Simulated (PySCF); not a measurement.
# Shieldings and the share of exact exchange

Molecule: SMILES [CH3][GeH2][C]#N, C$_{2}$H$_{5}$GeN.

Atoms are numbered as in `[CH3:1][GeH2:2][C:3]#[N:4]`. Hydrogens are named by the atom that carries them.

GIAO shieldings (ppm, equivalent atoms averaged) in PySCF on the PBE0-D3(BJ)/def2-SVP geometry, basis pcSseg-2, gas phase, non-relativistic:

| functional | exact exchange (%) | σ(Ge2) | σ(N4) |
| --- | --- | --- | --- |
| BLYP | 0 | 1450.8 | -99.0 |
| BP86 | 0 | 1466.8 | -96.6 |
| PBE | 0 | 1478.1 | -97.7 |
| PBE0 | 25 | 1527.9 | -102.6 |
| mPW1PW91 | 25 | 1520.4 | -103.6 |
| BHandHLYP | 50 | 1553.8 | -108.4 |
| HF | 100 | 1653.9 | -113.4 |

Question: Fit each shielding as a line in the percentage of exact exchange.

Answer: σ(Ge2) = 1468.5 + 1.86 x (rms 9.7 ppm); σ(N4) = -98.4 − 0.16 x (rms 1.2 ppm). The functionals also differ in their semilocal parts, which the line can't hold; Hartree–Fock has no correlation at all.

Question: What does the line predict for B3LYP (20 %), and what does the run give?

Answer: σ(Ge2): 1505.7 predicted, 1492.1 computed; σ(N4): -101.6 predicted, -103.4 computed ppm.

Timing: 8 timed runs behind this (inputs of 9 atoms) took 13 to 29 s of wall time each (median 20 s), on one thread of Arm Neoverse V1. Among them: HF/pcSseg-2 NMR shielding, 13 s; PBE/pcSseg-2 NMR shielding, 29 s. The times give a sense of scale, and aren't a controlled comparison. The hosts were shared with other jobs.
